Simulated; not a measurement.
Calculated with an electronic-structure code (gas phase, PBE0-D4/def2-TZVP geometries, no zero-point term in ΔE). CCSD(T)/CBS is the MP2 limit (def2-TZVPP, def2-QZVPP) plus CCSD(T) − MP2 in def2-TZVPP, frozen cores. This one scheme is used for every species. DFT in def2-TZVPP. HSE06 is defined as in plane-wave codes. One conformer a species, not always the lowest.

Reaction (formal exchange of groups at the Si–C bond): `B[SiH2]C#N` + `NN[SiH3]` → `B[SiH2]N[SiH3]` + `N#CN`

```csv
level,ΔE (kJ/mol),difference from CCSD(T)/CBS
r2SCANh-D4,-157.6,-11.5
r2SCAN0-D4,-159.3,-13.2
HSE06-D4,-152.9,-6.8
ωB97X-V,-145.0,1.1
PBE,-145.6,0.5
BHLYP,-151.8,-5.7
CAM-B3LYP,-147.9,-1.8
RPA@PBE/def2-TZVPP,-136.9,9.2
CCSD(T)/def2-SVP,-140.8,5.3
MP2/CBS(def2),-153.1,-7.0
CCSD(T)/CBS,-146.1,0
```

Largest T1 diagnostic among the species: 0.014.

From PBE to PBE0 (25 % exact exchange), in def2-TZVPP and without D4, ΔE moves by −5.2 kJ/mol. The D4 term adds −3.8 kJ/mol with B3LYP and −2.2 kJ/mol with PBE0; it sums over pairs of atoms, weighted by their polarisabilities, and B3LYP, whose exchange is more repulsive, gets the larger term. Leaving LDA and LC-ωPBE aside and taking each functional with its dispersion term where it has one, the values, not all of them listed here, spread over 14.5 kJ/mol, from r2SCAN0-D4 to BLYP-D4. LDA lies −13.0 kJ/mol from PBE without D4.

B3LYP here is the variant with VWN-RPA as its local correlation; programs differ in this.

CCSD(T)/CBS has its own doubt, a few kJ/mol and more with outer-core shells, so smaller differences from it don't rank the levels.

Wall times of runs on species here (5 to 12 atoms): LC-wPBE/def2-TZVPP single point (4 runs), 0.95 to 3.9 s each; r2SCAN0-D4/def2-TZVPP single point (4 runs), 1.8 to 7.5 s each; MP2/def2-QZVPP single point (3 runs), 10 to 25 s each; PBE0-D4/def2-TZVP vibrational analysis (4 runs), 12 s to 2.3 min each. They ran on 2 to 4 threads of Arm Neoverse N1 or Arm Neoverse V1 (where recorded). Some hosts were shared, so the times are rough. The program was a development build.
